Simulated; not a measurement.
The multiplicity was assumed; other spin states weren't computed.

B3LYP has the VWN-RPA correlation part, as in Gaussian. 

Computed with B3LYP-D3(BJ)/def2-SVP // PBE-D3(BJ)/def2-SVP.

Input:
```yaml
crystal:
  periodic: [false, false, false]
  atoms:
    - { symbol: Zn, position_ang: [-0.000005, 0.000011, -0.001391] }
    - { symbol: N, position_ang: [2.010366, -0.000422, -0.000553] }
    - { symbol: N, position_ang: [2.400582, 2.399547, 0.000272] }
    - { symbol: C, position_ang: [2.798694, 1.129278, 0.000314] }
    - { symbol: C, position_ang: [2.798193, -1.130469, -0.000073] }
    - { symbol: C, position_ang: [4.203817, 0.711519, 0.001456] }
    - { symbol: C, position_ang: [4.203499, -0.713334, 0.001187] }
    - { symbol: C, position_ang: [5.406082, 1.429544, 0.002904] }
    - { symbol: C, position_ang: [5.405447, -1.431893, 0.002322] }
    - { symbol: C, position_ang: [6.614208, 0.705191, 0.004099] }
    - { symbol: C, position_ang: [6.613896, -0.708078, 0.003803] }
    - { symbol: F, position_ang: [5.451309, 2.759262, 0.003266] }
    - { symbol: F, position_ang: [5.450082, -2.761631, 0.002149] }
    - { symbol: F, position_ang: [7.780928, 1.349893, 0.005554] }
    - { symbol: F, position_ang: [7.78033, -1.353298, 0.004983] }
    - { symbol: N, position_ang: [0.000441, 2.010377, -0.000482] }
    - { symbol: N, position_ang: [-2.399533, 2.400582, -0.00067] }
    - { symbol: C, position_ang: [-1.129264, 2.798699, -0.000561] }
    - { symbol: C, position_ang: [1.130486, 2.79821, -0.000196] }
    - { symbol: C, position_ang: [-0.711511, 4.203826, -0.000443] }
    - { symbol: C, position_ang: [0.713344, 4.203515, -0.000279] }
    - { symbol: C, position_ang: [-1.429535, 5.406094, -0.000553] }
    - { symbol: C, position_ang: [1.431903, 5.405464, -0.000276] }
    - { symbol: C, position_ang: [-0.705181, 6.614221, -0.00056] }
    - { symbol: C, position_ang: [0.708087, 6.613913, -0.000441] }
    - { symbol: F, position_ang: [-2.759253, 5.451332, -0.00068] }
    - { symbol: F, position_ang: [2.76164, 5.450104, -0.00016] }
    - { symbol: F, position_ang: [-1.349883, 7.780943, -0.000708] }
    - { symbol: F, position_ang: [1.353306, 7.780349, -0.000494] }
    - { symbol: N, position_ang: [-2.010374, 0.00044, -0.001703] }
    - { symbol: N, position_ang: [-2.400588, -2.399532, -0.002348] }
    - { symbol: C, position_ang: [-2.798698, -1.129262, -0.002075] }
    - { symbol: C, position_ang: [-2.798204, 1.130487, -0.001092] }
    - { symbol: C, position_ang: [-4.203822, -0.71151, -0.001773] }
    - { symbol: C, position_ang: [-4.203512, 0.713345, -0.000983] }
    - { symbol: C, position_ang: [-5.406082, -1.429546, -0.001877] }
    - { symbol: C, position_ang: [-5.405468, 1.431891, -0.000144] }
    - { symbol: C, position_ang: [-6.614217, -0.705205, -0.001058] }
    - { symbol: C, position_ang: [-6.613909, 0.708063, -0.00016] }
    - { symbol: F, position_ang: [-5.451299, -2.759263, -0.002666] }
    - { symbol: F, position_ang: [-5.450127, 2.761628, 0.000752] }
    - { symbol: F, position_ang: [-7.780934, -1.349916, -0.001089] }
    - { symbol: F, position_ang: [-7.78035, 1.353273, 0.000676] }
    - { symbol: N, position_ang: [-0.00045, -2.010359, -0.001838] }
    - { symbol: N, position_ang: [2.399522, -2.400563, -0.000414] }
    - { symbol: C, position_ang: [1.129255, -2.798679, -0.001122] }
    - { symbol: C, position_ang: [-1.130493, -2.798196, -0.002078] }
    - { symbol: C, position_ang: [0.711506, -4.203805, -0.000936] }
    - { symbol: C, position_ang: [-0.713347, -4.203501, -0.001558] }
    - { symbol: C, position_ang: [1.429541, -5.406065, 0.000069] }
    - { symbol: C, position_ang: [-1.431897, -5.405452, -0.00121] }
    - { symbol: C, position_ang: [0.705197, -6.614198, 0.000515] }
    - { symbol: C, position_ang: [-0.708072, -6.613895, -0.000129] }
    - { symbol: F, position_ang: [2.759258, -5.45128, 0.000759] }
    - { symbol: F, position_ang: [-2.761635, -5.450099, -0.001738] }
    - { symbol: F, position_ang: [1.349906, -7.780914, 0.001587] }
    - { symbol: F, position_ang: [-1.353282, -7.780335, 0.000342] }
basis:
  gaussian: { orbitals: def2-svp }
hamiltonian:
  xc: b3lyp
  dispersion: d3bj
output:
  orbitals: { seedname: orb }
  forces: true
scf:
  lower_state_search: light
magnetization:
  spin_polarized: false
```

Output:

```
Functional definition: B3LYP
8204 factors; integrals over basis functions are off by at most 1.5e-3 eV
mean field evaluation 1: about -136887.0234 eV, gradient 1.2e2 eV
mean field evaluation 2: about -136862.6086 eV, gradient 1.5e2 eV
mean field evaluation 4: about -136915.3522 eV, gradient 1.6e1 eV
mean field evaluation 8: about -136915.9672 eV, gradient 5.9e-1 eV
mean field evaluation 16: about -136917.7532 eV, gradient 5.4e-3 eV
mean field -136917.75324455 eV, -5031.6346255509 hartree, gradient 4.0e-5 eV, S^2 0.000000; 0 other end points of the search recorded, 0 dependent functions left out
reference -136917.75377790 eV, -5031.6346451511 hartree; 211, 211 occupied and 604, 604 virtual orbitals, 8204 factors
Total energy: -136922.41588794 eV, -5031.8059745350 hartree
Atom 0 at    -0.000005     0.000011    -0.001391 Å, force     0.000013    -0.000028     0.000036 eV/Å
Atom 1 at     2.010366    -0.000422    -0.000553 Å, force     0.397024    -0.000080     0.000430 eV/Å
Atom 2 at     2.400582     2.399547     0.000272 Å, force    -0.305799    -0.305723    -0.000169 eV/Å
Atom 3 at     2.798694     1.129278     0.000314 Å, force    -0.167333     0.056565    -0.000021 eV/Å
Atom 4 at     2.798193    -1.130469    -0.000073 Å, force    -0.167371    -0.056558    -0.000092 eV/Å
Atom 5 at     4.203817     0.711519     0.001456 Å, force     0.150166    -0.051217     0.000106 eV/Å
Atom 6 at     4.203499    -0.713334     0.001187 Å, force     0.150366     0.051153     0.000252 eV/Å
Atom 7 at     5.406082     1.429544     0.002904 Å, force     0.128060    -0.104894     0.000125 eV/Å
Atom 8 at     5.405447    -1.431893     0.002322 Å, force     0.128082     0.104841     0.000282 eV/Å
Atom 9 at     6.614208     0.705191     0.004099 Å, force    -0.112611    -0.006338    -0.000196 eV/Å
Atom 10 at     6.613896    -0.708078     0.003803 Å, force    -0.112684     0.006382    -0.000171 eV/Å
Atom 11 at     5.451309     2.759262     0.003266 Å, force    -0.021450    -0.338502    -0.000133 eV/Å
Atom 12 at     5.450082    -2.761631     0.002149 Å, force    -0.021290     0.338509     0.000007 eV/Å
Atom 13 at     7.780928     1.349893     0.005554 Å, force    -0.293506    -0.157320    -0.000422 eV/Å
Atom 14 at     7.780330    -1.353298     0.004983 Å, force    -0.293451     0.157461    -0.000340 eV/Å
Atom 15 at     0.000441     2.010377    -0.000482 Å, force     0.000027     0.397070    -0.000082 eV/Å
Atom 16 at    -2.399533     2.400582    -0.000670 Å, force     0.305693    -0.305820    -0.000238 eV/Å
Atom 17 at    -1.129264     2.798699    -0.000561 Å, force    -0.056593    -0.167305     0.000000 eV/Å
Atom 18 at     1.130486     2.798210    -0.000196 Å, force     0.056465    -0.167325     0.000037 eV/Å
Atom 19 at    -0.711511     4.203826    -0.000443 Å, force     0.051247     0.150226    -0.000033 eV/Å
Atom 20 at     0.713344     4.203515    -0.000279 Å, force    -0.051170     0.150300     0.000037 eV/Å
Atom 21 at    -1.429535     5.406094    -0.000553 Å, force     0.104903     0.128086    -0.000018 eV/Å
Atom 22 at     1.431903     5.405464    -0.000276 Å, force    -0.104895     0.128102     0.000055 eV/Å
Atom 23 at    -0.705181     6.614221    -0.000560 Å, force     0.006318    -0.112569    -0.000013 eV/Å
Atom 24 at     0.708087     6.613913    -0.000441 Å, force    -0.006363    -0.112683     0.000033 eV/Å
Atom 25 at    -2.759253     5.451332    -0.000680 Å, force     0.338510    -0.021509    -0.000003 eV/Å
Atom 26 at     2.761640     5.450104    -0.000160 Å, force    -0.338476    -0.021325    -0.000027 eV/Å
Atom 27 at    -1.349883     7.780943    -0.000708 Å, force     0.157314    -0.293547     0.000059 eV/Å
Atom 28 at     1.353306     7.780349    -0.000494 Å, force    -0.157485    -0.293486     0.000057 eV/Å
Atom 29 at    -2.010374     0.000440    -0.001703 Å, force    -0.397033     0.000112     0.000075 eV/Å
Atom 30 at    -2.400588    -2.399532    -0.002348 Å, force     0.305824     0.305702     0.000268 eV/Å
Atom 31 at    -2.798698    -1.129262    -0.002075 Å, force     0.167290    -0.056566    -0.000078 eV/Å
Atom 32 at    -2.798204     1.130487    -0.001092 Å, force     0.167332     0.056529     0.000236 eV/Å
Atom 33 at    -4.203822    -0.711510    -0.001773 Å, force    -0.150210     0.051282     0.000272 eV/Å
Atom 34 at    -4.203512     0.713345    -0.000983 Å, force    -0.150294    -0.051182    -0.000208 eV/Å
Atom 35 at    -5.406082    -1.429546    -0.001877 Å, force    -0.128120     0.104945     0.000262 eV/Å
Atom 36 at    -5.405468     1.431891    -0.000144 Å, force    -0.128077    -0.104837     0.000005 eV/Å
Atom 37 at    -6.614217    -0.705205    -0.001058 Å, force     0.112708     0.006317    -0.000084 eV/Å
Atom 38 at    -6.613909     0.708063    -0.000160 Å, force     0.112519    -0.006395    -0.000119 eV/Å
Atom 39 at    -5.451299    -2.759263    -0.002666 Å, force     0.021465     0.338453     0.000258 eV/Å
Atom 40 at    -5.450127     2.761628     0.000752 Å, force     0.021356    -0.338504    -0.000366 eV/Å
Atom 41 at    -7.780934    -1.349916    -0.001089 Å, force     0.293567     0.157360     0.000009 eV/Å
Atom 42 at    -7.780350     1.353273     0.000676 Å, force     0.293476    -0.157445    -0.000270 eV/Å
Atom 43 at    -0.000450    -2.010359    -0.001838 Å, force    -0.000051    -0.397065     0.000251 eV/Å
Atom 44 at     2.399522    -2.400563    -0.000414 Å, force    -0.305650     0.305800    -0.000042 eV/Å
Atom 45 at     1.129255    -2.798679    -0.001122 Å, force     0.056559     0.167316     0.000044 eV/Å
Atom 46 at    -1.130493    -2.798196    -0.002078 Å, force    -0.056454     0.167367     0.000265 eV/Å
Atom 47 at     0.711506    -4.203805    -0.000936 Å, force    -0.051216    -0.150248     0.000160 eV/Å
Atom 48 at    -0.713347    -4.203501    -0.001558 Å, force     0.051183    -0.150176     0.000021 eV/Å
Atom 49 at     1.429541    -5.406065     0.000069 Å, force    -0.104952    -0.128064     0.000232 eV/Å
Atom 50 at    -1.431897    -5.405452    -0.001210 Å, force     0.104802    -0.128159     0.000282 eV/Å
Atom 51 at     0.705197    -6.614198     0.000515 Å, force    -0.006350     0.112671    -0.000191 eV/Å
Atom 52 at    -0.708072    -6.613895    -0.000129 Å, force     0.006401     0.112635    -0.000142 eV/Å
Atom 53 at     2.759258    -5.451280     0.000759 Å, force    -0.338454     0.021435    -0.000245 eV/Å
Atom 54 at    -2.761635    -5.450099    -0.001738 Å, force     0.338529     0.021306     0.000117 eV/Å
Atom 55 at     1.349906    -7.780914     0.001587 Å, force    -0.157309     0.293496    -0.000365 eV/Å
Atom 56 at    -1.353282    -7.780335     0.000342 Å, force     0.157447     0.293449    -0.000201 eV/Å
Dipole moment:     0.000013    -0.000015    -0.000481 e Å
```

Cost: around 110 core-minutes (rough).
